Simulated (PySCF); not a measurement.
**Radial density of Po⁶⁵⁺ (polonium, charge +65)**

UHF, [Ar] 3d1, 2D determinant. Calculation: PySCF 2.14, in an uncontracted even-tempered set (17 s from 19 bohr⁻², ratio 2.5; 13 p from 25 bohr⁻², ratio 2.5; 7 d from 25 bohr⁻², ratio 2.5; 4 f from 86 bohr⁻², ratio 2.7; 3 g from 130 bohr⁻², ratio 2.7); the spin-free X2C one-electron Hamiltonian (Gaussian nucleus).

```csv
r (bohr),4πr²ρ (e/bohr),4πr²(ρα − ρβ)
0.0123,117.2,0.0027
0.0208,103.0,0.0442
0.0349,136.9,0.4270
0.0587,127.1,2.5492
0.0988,62.27,7.0809
0.166,66.16,5.4938
0.280,7.240,0.4857
0.470,0.02735,0.0023
```

Densities and radii are taken from the X2C orbitals without a picture-change correction, which distorts them close to the nucleus.

Spin-orbit coupling, absent here, splits the open shell strongly.
